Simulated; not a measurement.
Isoelectronic series with 48 electrons, all held in the configuration [Kr] 4d10 5s2, which need not be the ground one along the series. Calculated with a radial shooting solver on a logarithmic mesh with Libxc functionals: scalar-relativistic Kohn-Sham, PBE, spin-polarised, spherical densities, point nucleus. Total energies (hartree) and mean radii <r> (bohr):

ion,E (hartree),5s,4d,4p,4s
Cd,-5594.65385,2.899,1.289,0.9602,0.8791
I5+,-7110.89313,1.743,0.9078,0.7896,0.7388
Ce10+,-8835.3184,1.332,0.7235,0.6668,0.6323
Eu15+,-10773.6867,1.092,0.6067,0.5764,0.5507
Er20+,-12933.4988,0.9288,0.5243,0.5073,0.4865
Ta25+,-15323.8963,0.8086,0.4623,0.4527,0.4345
Pt30+,-17955.8988,0.7155,0.4137,0.4084,0.3916
Bi35+,-20842.8283,0.6406,0.3745,0.3716,0.3553
Ra40+,-24000.9465,0.5788,0.3421,0.3406,0.3242
Cf50+,-31216.6944,0.4815,0.2915,0.2910,0.2731
Lr55+,-35332.9576,0.4421,0.2713,0.2708,0.2516
Hs60+,-39843.8786,0.4070,0.2536,0.2529,0.2321
Og70+,-50335.5046,0.3463,0.2242,0.2226,0.1973

Estimate the row of Np45+.

Answer. E (hartree) -27450.4047; 5s 0.5265; 4d 0.3148; 4p 0.3140; 4s 0.2970.

Time and hardware: 14 timed runs behind this took 0.22 to 0.26 s of wall time each (median 0.23 s), on one thread (processor not recorded).
